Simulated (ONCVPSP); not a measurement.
PW91 ONCV dataset for gold, scalar-relativistic all-electron reference.

gold, optimised norm-conserving Vanderbilt (ONCV), made with ONCVPSP 4.0.1 (PW91, scalar-relativistic). Core [Xe] 4f14, reference 5d10 6s1. Waves: 6s: rc 1.85 bohr, ncon 4, nbas 8, qcut 3.5 1/bohr, 1 projector; p scattering state at 0.17 Ha: rc 1.80 bohr, ncon 5, nbas 10, qcut 5.2 1/bohr, 1 projector; 5d: rc 2.35 bohr, ncon 4, nbas 9, qcut 6.5 1/bohr, 2 projectors, debl 2.3 Ha. Local part: polynomial inside 1.30 bohr (lpopt 1, dvloc0 1 Ha). Core correction: polynomial model core, fcfact 0.15.

(1) Is a potential produced?

## Answers

(1) No. ONCVPSP 4.0.1 stopped with "optimize: ERROR ps0norm > uunorm, code will stop": the continuity conditions at rc already need more norm inside rc than the all-electron wave has, so norm conservation cannot be met. It happened in the s channel.

Cost: the ONCVPSP run behind this lasted 0.39 s of wall time on one thread (processor not recorded).
